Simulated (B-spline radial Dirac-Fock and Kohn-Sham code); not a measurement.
# How core holes in Mo⁴⁺ decay

System: Mo⁴⁺ in the configuration 1s2 2s2 2p6 3s2 3p6 3d10 4s2 4p6 4d2, inside a Watson sphere of charge -4 and radius 2.7 Å (a model of the Madelung potential; inside it an electron's potential energy is raised by 21.3 eV).

The run's input, task.json:

```json
{"items": [{
  "Z": 42,
  "q": 4,
  "cfg": [[1, 0, 2], [2, 0, 2], [2, 1, 6], [3, 0, 2], [3, 1, 6], [3, 2, 10], [4, 0, 2], [4, 1, 6], [4, 2, 2]],
  "A": 98,
  "rrms": 4.4091,
  "watson": [-4, 2.7],
  "do": ["binding", "quiet", "decay"],
  "holes": ["K", "L1", "L2", "L3", "M1", "M2", "M3", "M4", "M5", "N1", "N2", "N3"]
}]}
```

Launch: `python xray_run.py task.json out`

Level of theory: one-electron (LDA, Dirac) transition rates at Dirac-Fock energies; a B-spline atomic structure program.

Partial widths are in eV. Coster-Kronig decay leaves a hole in the same principal shell; its rates are the weakest part of the model, often 1.5 to 2.5 times too large and more for N holes. Holes without an open Auger channel, or with an unreliable SCF state, are not listed.

```
hole  radiative   Auger  Coster-Kronig   total  fluorescence yield  lifetime (fs)
   K       3.38    1.04              0    4.43               0.764          0.149
  L1     0.0438    1.02           4.74    5.81             0.00755          0.113
  L2     0.0650    1.51          0.196    1.78              0.0366          0.371
  L3     0.0630    1.63              0    1.70              0.0372          0.388
  M1   0.000774   0.165           6.25    6.42            0.000120          0.103
  M2   0.000649   0.189           2.91    3.10            0.000209          0.212
  M3   0.000575   0.195           3.16    3.36            0.000171          0.196
  M4   4.34e-05  0.0910              0  0.0910            0.000477           7.23
  M5   4.01e-05  0.0957              0  0.0958            0.000418           6.87
  N1   2.85e-05       0         0.0303  0.0303            0.000941           21.7
```

Values without a named source are computed, but for edge energies of neutral atoms, which are taken from tables.
